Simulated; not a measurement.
The fermium ion Fm4+, 96 electrons, occupied as [Hg] 5f(up 6, down 6) 6p(up 2, down 2) (spins set by hand, not the high-spin state). Calculated with a radial shooting solver on a logarithmic mesh with Libxc functionals: scalar-relativistic Kohn-Sham, PBE, spin-polarised, spherical densities, point nucleus.

Unscreened Slater integrals over Kohn-Sham orbitals (cm^-1). They are taken over the spin-up orbitals.

integral    value
F0(5f,5f)  188600
F2(5f,5f)   93730
F4(5f,5f)   61226
F6(5f,5f)   44965
F0(5f,6p)  146840
F2(5f,6p)   64031
G2(5f,6p)   40397
G4(5f,6p)   30140
F0(5f,6s)  170100
G3(5f,6s)   52328
F0(5f,5d)  217810
F2(5f,5d)  104790
F4(5f,5d)   68034
G1(5f,5d)  126070
G3(5f,5d)   78080
G5(5f,5d)   55805
F0(6p,6p)  129130
F2(6p,6p)   71063
F0(6p,6s)  141280
G1(6p,6s)   86564
F0(6p,5d)  157480
F2(6p,5d)   51862
G1(6p,5d)   14632
G3(6p,5d)   14097
F0(6s,6s)  159770
F0(6s,5d)  187930
G2(6s,5d)   32551
F0(5d,5d)  265110
F2(5d,5d)  140100
F4(5d,5d)   95619

Derived for the open shells (J is the average intra-shell exchange parameter used in DFT+U). 5f: F4/F2 = 0.653, F6/F2 = 0.480, J = (286 F2 + 195 F4 + 250 F6)/6435 = 7768 cm^-1. 6p: J = F2/5 = 14210 cm^-1.

The run behind this took 0.52 s on one thread (processor not recorded).
